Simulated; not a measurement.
A set of 12 reactions (substitution), with CCSD(T)/CBS values in kJ/mol:

```
                                                                                                                 reaction     ΔE
                                                                      `O=[CH][GeH2][Cl]` + CH₃SH → `CSC=O` + `[Cl][GeH3]`  -46.2
                                                              `CC(=O)C(C(C)=O)C(C)C` + `NN` → `CNN` + `CCC(C(C)=O)C(C)=O`   30.2
                                                          `[SiH3]C#CC=S` + `C[SiH](O)Cl` → `C[SiH](Cl)OC=S` + `C#C[SiH3]`   30.3
`C[Se][Hf]([Cl])([Cl])[Cl]` + `[NH]=[Mo](=[NH])([NH2])[OH]` → `C[O][Mo](=[NH])(=[NH])[NH2]` + `[Cl][Hf]([Cl])([Cl])[SeH]`   44.9
                                                                 `C[CH](C)[AlH][NH2]` + CH₃OH → `COC(C)C` + `[NH2][AlH2]`   32.1
                                                        `N[SiH2]C(=O)[SeH]` + `O[SiH3]` → `O=C([SeH])O[SiH3]` + `N[SiH3]`    2.1
                                                                  `CC[SiH](O)[SiH3]` + `CCO` → `CCOC` + `C[SiH](O)[SiH3]`   28.4
                                                             `FC[C@@H](F)[C@@H](F)OC(F)F` + HCl → `FCC(F)Cl` + `FCOC(F)F`   33.8
                                                                         `C[SiH2]N[SiH3]` + HCl → `CCl` + `[SiH3]N[SiH3]`   73.0
                                                                            `CC1O[SiH2]1` + `CBO` → `CBOC1O[SiH2]1` + CH₄   29.1
                                                                                  `COCF` + `OB(O)Cl` → `COB(O)Cl` + `OCF`   11.1
                                                                `[SiH3]/C=[CH]\[GaH2]` + HBr → `[SiH3]/C=C/Br` + `[GaH3]`   48.3
```

Gas-phase electronic energies from the program, PBE0-D4/def2-TZVP geometries. CCSD(T)/CBS is the MP2 limit (def2-TZVPP, def2-QZVPP) plus CCSD(T) − MP2 in def2-TZVPP, frozen cores. This one scheme is used for every species. Double bonds are as drawn, so ΔE can hold a change between cis and trans. Functionals use def2-TZVPP. def2 core potentials past Kr. For Br, Ga, Ge, Hf, Mo, Se outer-core shells are correlated without core-valence functions, which leaves a few kJ/mol of doubt a bond. Scalar relativity is left out up to krypton. One conformer a species, not always the lowest.

Question: Give the mean, mean absolute and largest difference (level minus CCSD(T)/CBS, kJ/mol) for: r2SCAN-D4, PBE0-D4, ωB97X-V, B2PLYP, PBE, r2SCAN, PBE0, MP2/def2-TZVPP, CCSD/def2-TZVPP, HF/def2-QZVPP, SCS-MP2/def2-QZVPP, HF/CBS(def2), MP2/CBS(def2), CCSD/CBS(def2). (Estimate.)

Answer: The calculation gave: 
```tsv
level	mean	mean absolute	largest
r2SCAN-D4	-4.6	5.3	-15.7
PBE0-D4	-3.4	3.8	-8.9
ωB97X-V	-6.3	6.3	-16.2
B2PLYP	-5.3	5.6	-13.5
PBE	-5.9	7.1	-14.8
r2SCAN	-5.0	5.8	-15.6
PBE0	-4.7	5.5	-11.3
MP2/def2-TZVPP	0.5	3.3	-6.1
CCSD/def2-TZVPP	-1.6	3.3	-9.3
HF/def2-QZVPP	-11.4	12.7	-24.0
SCS-MP2/def2-QZVPP	-1.6	2.4	-8.7
HF/CBS(def2)	-11.5	12.8	-23.9
MP2/CBS(def2)	1.8	3.8	7.5
CCSD/CBS(def2)	-0.3	1.4	4.3
```

The largest T1 diagnostic in the set is 0.022, for `[NH]=[Mo](=[NH])([NH2])[OH]` (customary mark 0.02).

CCSD(T)/CBS is a level of theory with its own doubt, and the functionals carry their triple-zeta basis error, so these figures describe this set and don't rank the functionals.

Wall times of runs on species here (2 to 24 atoms): PBE0-D4/def2-TZVPP single point (47 runs), 0.2 to 67 s each on 2 to 5 threads, plus one NVIDIA H100 GPU for 6 of the runs; r2SCAN-D4/def2-TZVPP single point (47 runs), 0.6 to 60 s each on 2 to 5 threads, plus one NVIDIA H100 GPU for 6 of the runs; MP2/def2-QZVPP single point (35 runs), 4.1 to 92 s each on 2 to 5 threads, plus one NVIDIA H100 GPU for 7 of the runs; PBE0-D4/def2-TZVP relaxation (47 runs), 0.65 s to 4.8 min each on 2 to 5 threads, plus one NVIDIA H100 GPU for 8 of the runs; CCSD(T)/def2-TZVPP single point (47 runs), 0.25 s to 14 min each on 2 to 5 threads, plus one NVIDIA H100 GPU for 9 of the runs; PBE0-D4/def2-TZVP vibrational analysis (36 runs), 1.5 s to 5.2 min each on 2 to 4 threads, plus one NVIDIA H100 GPU for 2 of the runs. They ran on various AMD EPYC, Arm Neoverse and Intel Xeon processors (where recorded). Some hosts and some GPUs were shared, and the program was a development build.
